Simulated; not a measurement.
The numbers below are computed, except where a source is named.
Species: No XLIV. Configuration: [Kr] 4d10 4f13. Level of theory: scalar-relativistic Kohn-Sham, r2SCAN, spin-polarised, spherical densities, finite nucleus; open shells are filled with parallel spins first (spin-orbit coupling, left out, can overturn this in heavy ions); meta-GGA in the generalised Kohn-Sham scheme; Fermi nuclear charge, rms radius 5.9 fm (estimated from 0.836 A^(1/3) + 0.57 fm) (a radial shooting solver on a logarithmic mesh with Libxc functionals).

Unscreened Slater integrals over Kohn-Sham orbitals (hartree). They are taken over the spin-up orbitals.

integral,value
"F0(4f,4f)",3.2483
"F2(4f,4f)",1.7211
"F4(4f,4f)",1.1232
"F6(4f,4f)",0.82179
"F0(4f,4d)",3.1125
"F2(4f,4d)",1.5529
"F4(4f,4d)",1.0086
"G1(4f,4d)",1.6213
"G3(4f,4d)",1.1090
"G5(4f,4d)",0.81187
"F0(4f,4p)",3.1449
"F2(4f,4p)",1.5924
"G2(4f,4p)",1.2914
"G4(4f,4p)",0.94003
"F0(4d,4d)",3.0415
"F2(4d,4d)",1.5519
"F4(4d,4d)",1.0536
"F0(4d,4p)",3.0676
"F2(4d,4p)",1.5736
"G1(4d,4p)",1.9738
"G3(4d,4p)",1.2570
"F0(4p,4p)",3.1018
"F2(4p,4p)",1.6152

Derived for the open shells (J is the average intra-shell exchange parameter used in DFT+U). 4f: F4/F2 = 0.653, F6/F2 = 0.477, J = (286 F2 + 195 F4 + 250 F6)/6435 = 0.1425 hartree.

Timing: the calculation behind this took 0.19 s on one thread (processor not recorded).
